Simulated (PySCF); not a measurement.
Basis and Hamiltonian dependence of the ionisation energy of Rn

Rn [Rn] (1S) → Rn⁺ [Xe] 4f14 5d10 6s2 6p5 (2P). Calculated with PySCF 2.14 from differences of total energies of unrestricted determinants, without spin-orbit coupling. Values in eV.

```tsv
basis	Hamiltonian	functions	UHF	r2SCAN	PBE0	MP2 (valence)	CCSD(T) (valence)	CCSD(T) (valence and next inner shell)
aug-cc-pVDZ-PP with ECP60MDF	ECP	32	10.891	11.787	11.771	11.509	11.484	n/a
cc-pVTZ-PP with ECP60MDF	ECP	39	10.844	11.757	n/a	11.573	11.543	n/a
aug-cc-pwCVDZ-PP with ECP60MDF	ECP	48	10.873	11.773	11.757	11.501	11.472	11.505
aug-cc-pVTZ-PP with ECP60MDF	ECP	55	10.769	11.680	11.679	11.545	11.519	n/a
def2-TZVPPD with the def2 core potential (60 electrons)	ECP	59	10.760	11.668	11.671	11.501	11.472	11.541
aug-cc-pVTZ-PP with one added diffuse shell each of d, f type with ECP60MDF	ECP	67	10.768	11.679	11.678	11.545	11.518	n/a
aug-cc-pVTZ-DK3	spin-free X2C	84	10.769	11.672	11.676	11.538	11.514	n/a
ANO-RCC-VTZP	spin-free X2C	93	10.790	11.721	11.707	11.605	11.600	11.689
aug-cc-pwCVTZ-PP with ECP60MDF	ECP	96	10.740	11.659	11.657	11.532	11.504	n/a
def2-QZVPP with one added diffuse shell each of s, p, d, f type with the def2 core potential (60 electrons)	ECP	98	10.743	n/a	n/a	11.618	11.619	n/a
x2c-TZVPPall with one added diffuse shell each of s, p, d, f type	spin-free X2C	99	10.771	11.676	11.680	11.522	11.496	11.560
aug-cc-pwCVTZ-DK3	spin-free X2C	125	10.747	11.656	11.661	11.533	11.509	n/a
aug-cc-pV5Z-PP with ECP60MDF	ECP	139	10.744	11.660	11.661	11.684	n/a	n/a
x2c-QZVPPall	spin-free X2C	142	10.753	11.660	11.666	11.615	n/a	n/a
```

Frozen in the all-electron rows: valence: [Xe] 4f14 5d10; valence and next inner shell: [Kr] 4d10 4f14; with a core potential, the same shells as far as they lie outside it.

Between the lowest levels the reference is 10.748 eV (measured; NIST Atomic Spectra Database, ionization energies); it includes spin-orbit coupling, which these numbers lack.
